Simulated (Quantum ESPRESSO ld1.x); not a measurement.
The run below uses ld1.x (Quantum ESPRESSO 7.5).

```
 &input
    zed=89.0,
    iswitch=1,
    rel=2,
    dft='REVPBE',
    config='[Hg] 6p5',
    rel_dist='energy',
    verbosity='high',
    lsmall=.true.,
    prefix='ld1',
    max_out_wfc=37,
    file_charge='ld1.rho',
 /
```

Command: `OMP_NUM_THREADS=1 ld1.x < ld1.in > ld1.out`

It prints (banner and zero overlaps left out):

```
     Program LD1 v.7.5 starts

     --------------------------- All-electron run ----------------------------

     dirac relativistic calculation

     atomic number is 89.00
     dft =REVPBE   lsd =0 sic =0 latt =0  beta=0.20 tr2=1.0E-14
     Exchange-correlation= REVPBE
                           (   1   4   4   4   0   0   0)
     mesh =2137 r(mesh) =  99.42103 a.u. xmin = -8.00 dx = 0.00800
     1 Ry =  13.60569312 eV, c = 137.03599908

     n l j   nl                  e(Ry)          e(Ha)          e(eV)
     Spin orbit split results
     1 0 0.5 1S 1( 2.00)   -7859.115090016   -3929.557545008-106928.7081331
     2 0 0.5 2S 1( 2.00)   -1451.350388587    -725.675194293 -19746.6280011
     2 1 0.5 2P 1( 2.00)   -1397.655749080    -698.827874540 -19016.0752136
     2 1 1.5 2P 1( 4.00)   -1158.690079912    -579.345039956 -15764.7816519
     3 0 0.5 3S 1( 2.00)    -363.762227760    -181.881113880  -4949.2372406
     3 1 0.5 3P 1( 2.00)    -339.474243007    -169.737121504  -4618.7823735
     3 1 1.5 3P 1( 4.00)    -284.903931698    -142.451965849  -3876.3154642
     4 0 0.5 4S 1( 2.00)     -92.300184666     -46.150092333  -1255.8079878
     4 1 0.5 4P 1( 2.00)     -81.488424538     -40.744212269  -1108.7064973
     4 1 1.5 4P 1( 4.00)     -67.510182095     -33.755091047   -918.5228203
     3 2 1.5 3D 1( 4.00)    -246.147996783    -123.073998391  -3349.0141071
     3 2 2.5 3D 1( 6.00)    -234.896643960    -117.448321980  -3195.9316533
     5 0 0.5 5S 1( 2.00)     -21.780200895     -10.890100448   -296.3347295
     5 1 0.5 5P 1( 2.00)     -17.717131030      -8.858565515   -241.0538478
     5 1 1.5 5P 1( 4.00)     -14.580740457      -7.290370229   -198.3810802
     4 2 1.5 4D 1( 4.00)     -50.202575556     -25.101287778   -683.0408370
     4 2 2.5 4D 1( 6.00)     -47.612482387     -23.806241193   -647.8008242
     6 0 0.5 6S 1( 2.00)      -5.415091928      -2.707545964    -73.6760790
     5 2 1.5 5D 1( 4.00)      -8.668236715      -4.334118358   -117.9373687
     5 2 2.5 5D 1( 6.00)      -8.212509328      -4.106254664   -111.7368817
     4 3 2.5 4F 1( 6.00)     -24.935418664     -12.467709332   -339.2636542
     4 3 3.5 4F 1( 8.00)     -24.282984992     -12.141492496   -330.3868419
     6 1 0.5 6P 1( 2.00)      -4.244901471      -2.122450735    -57.7548267
     6 1 1.5 6P 1( 3.00)      -3.692346430      -1.846173215    -50.2369324
     Averaged results
     1 0     1S 1( 2.00)   -7859.115090016   -3929.557545008-106928.7081331
     2 0     2S 1( 2.00)   -1451.350388587    -725.675194293 -19746.6280011
     2 1     2P 1( 6.00)   -1238.345302968    -619.172651484 -16848.5461725
     3 0     3S 1( 2.00)    -363.762227760    -181.881113880  -4949.2372406
     3 1     3P 1( 6.00)    -303.094035467    -151.547017734  -4123.8044340
     4 0     4S 1( 2.00)     -92.300184666     -46.150092333  -1255.8079878
     4 1     4P 1( 6.00)     -72.169596243     -36.084798121   -981.9173793
     3 2     3D 1(10.00)    -239.397185089    -119.698592544  -3257.1646348
     5 0     5S 1( 2.00)     -21.780200895     -10.890100448   -296.3347295
     5 1     5P 1( 6.00)     -15.626203982      -7.813101991   -212.6053360
     4 2     4D 1(10.00)     -48.648519654     -24.324259827   -661.8968293
     6 0     6S 1( 2.00)      -5.415091928      -2.707545964    -73.6760790
     5 2     5D 1(10.00)      -8.394800283      -4.197400141   -114.2170765
     4 3     4F 1(14.00)     -24.562599422     -12.281299711   -334.1911900
     6 1     6P 1( 5.00)      -3.876531443      -1.938265722    -52.7428972

     final scf error:  9.6E-15 reached in  32 iterations

     Etot =  -51567.333444 Ry,  -25783.666722 Ha, -701609.314009 eV

     Ekin =   62203.636202 Ry,   31101.818101 Ha,  846323.585303 eV
     Encl = -132024.522260 Ry,  -66012.261130 Ha,-1796285.134581 eV
     Eh   =   19153.587948 Ry,    9576.793974 Ha,  260597.839826 eV
     Exc  =    -900.035334 Ry,    -450.017667 Ha,  -12245.604558 eV

     normalization and overlap integrals

     s(1S/1S) =  1.000000  <r> =   0.0143  <r2> =    0.0003  r(max) =   0.0086
     LC norm =  0.88183279 + SC norm =  0.11816721 =  1.00000000
     s(2S/2S) =  1.000000  <r> =   0.0594  <r2> =    0.0042  r(max) =   0.0510
     LC norm =  0.97234341 + SC norm =  0.02765659 =  1.00000000
     s(2P/2P) =  1.000000  <r> =   0.0483  <r2> =    0.0030  r(max) =   0.0373
     LC norm =  0.97224654 + SC norm =  0.02775346 =  1.00000000
     s(2P/2P) =  1.000000  <r> =   0.0581  <r2> =    0.0041  r(max) =   0.0452
     LC norm =  0.97624039 + SC norm =  0.02375961 =  1.00000000
     s(3S/3S) =  1.000000  <r> =   0.1545  <r2> =    0.0275  r(max) =   0.1442
     LC norm =  0.99055968 + SC norm =  0.00944032 =  1.00000000
     s(3P/3P) =  1.000000  <r> =   0.1455  <r2> =    0.0248  r(max) =   0.1331
     LC norm =  0.99061486 + SC norm =  0.00938514 =  1.00000000
     s(3P/3P) =  1.000000  <r> =   0.1632  <r2> =    0.0310  r(max) =   0.1501
     LC norm =  0.99178490 + SC norm =  0.00821510 =  1.00000000
     s(4S/4S) =  1.000000  <r> =   0.3374  <r2> =    0.1287  r(max) =   0.3209
     LC norm =  0.99662618 + SC norm =  0.00337382 =  1.00000000
     s(4P/4P) =  1.000000  <r> =   0.3365  <r2> =    0.1290  r(max) =   0.3183
     LC norm =  0.99672853 + SC norm =  0.00327147 =  1.00000000
     s(4P/4P) =  1.000000  <r> =   0.3723  <r2> =    0.1575  r(max) =   0.3504
     LC norm =  0.99717860 + SC norm =  0.00282140 =  1.00000000
     s(3D/3D) =  1.000000  <r> =   0.1410  <r2> =    0.0233  r(max) =   0.1162
     LC norm =  0.99189450 + SC norm =  0.00810550 =  1.00000000
     s(3D/3D) =  1.000000  <r> =   0.1463  <r2> =    0.0250  r(max) =   0.1209
     LC norm =  0.99219333 + SC norm =  0.00780667 =  1.00000000
     s(5S/5S) =  1.000000  <r> =   0.7145  <r2> =    0.5709  r(max) =   0.6753
     LC norm =  0.99896333 + SC norm =  0.00103667 =  1.00000000
     s(5P/5P) =  1.000000  <r> =   0.7477  <r2> =    0.6279  r(max) =   0.6972
     LC norm =  0.99905499 + SC norm =  0.00094501 =  1.00000000
     s(5P/5P) =  1.000000  <r> =   0.8274  <r2> =    0.7684  r(max) =   0.7675
     LC norm =  0.99920296 + SC norm =  0.00079704 =  1.00000000
     s(4D/4D) =  1.000000  <r> =   0.3709  <r2> =    0.1587  r(max) =   0.3394
     LC norm =  0.99738627 + SC norm =  0.00261373 =  1.00000000
     s(4D/4D) =  1.000000  <r> =   0.3819  <r2> =    0.1679  r(max) =   0.3504
     LC norm =  0.99749749 + SC norm =  0.00250251 =  1.00000000
     s(6S/6S) =  1.000000  <r> =   1.5709  <r2> =    2.7464  r(max) =   1.4555
     LC norm =  0.99974633 + SC norm =  0.00025367 =  1.00000000
     s(5D/5D) =  1.000000  <r> =   0.9424  <r2> =    1.0094  r(max) =   0.8448
     LC norm =  0.99938678 + SC norm =  0.00061322 =  1.00000000
     s(5D/5D) =  1.000000  <r> =   0.9714  <r2> =    1.0724  r(max) =   0.8653
     LC norm =  0.99941872 + SC norm =  0.00058128 =  1.00000000
     s(4F/4F) =  1.000000  <r> =   0.3760  <r2> =    0.1665  r(max) =   0.3010
     LC norm =  0.99784268 + SC norm =  0.00215732 =  1.00000000
     s(4F/4F) =  1.000000  <r> =   0.3816  <r2> =    0.1713  r(max) =   0.3034
     LC norm =  0.99788811 + SC norm =  0.00211189 =  1.00000000
     s(6P/6P) =  1.000000  <r> =   1.7396  <r2> =    3.3773  r(max) =   1.5894
     LC norm =  0.99979322 + SC norm =  0.00020678 =  1.00000000
     s(6P/6P) =  1.000000  <r> =   1.9265  <r2> =    4.1375  r(max) =   1.7636
     LC norm =  0.99982882 + SC norm =  0.00017118 =  1.00000000

     LC charge = 84.31362198 + SC charge =  0.68637802 = 85.00000000

     ------------------------ End of All-electron run ------------------------
```

Run on one thread of a shared host, so times are rough (Intel(R) Xeon(R) Processor @ 2.60GHz): 0.89 s of CPU time, 0.94 s wall, 32 iterations on 2137 mesh points.
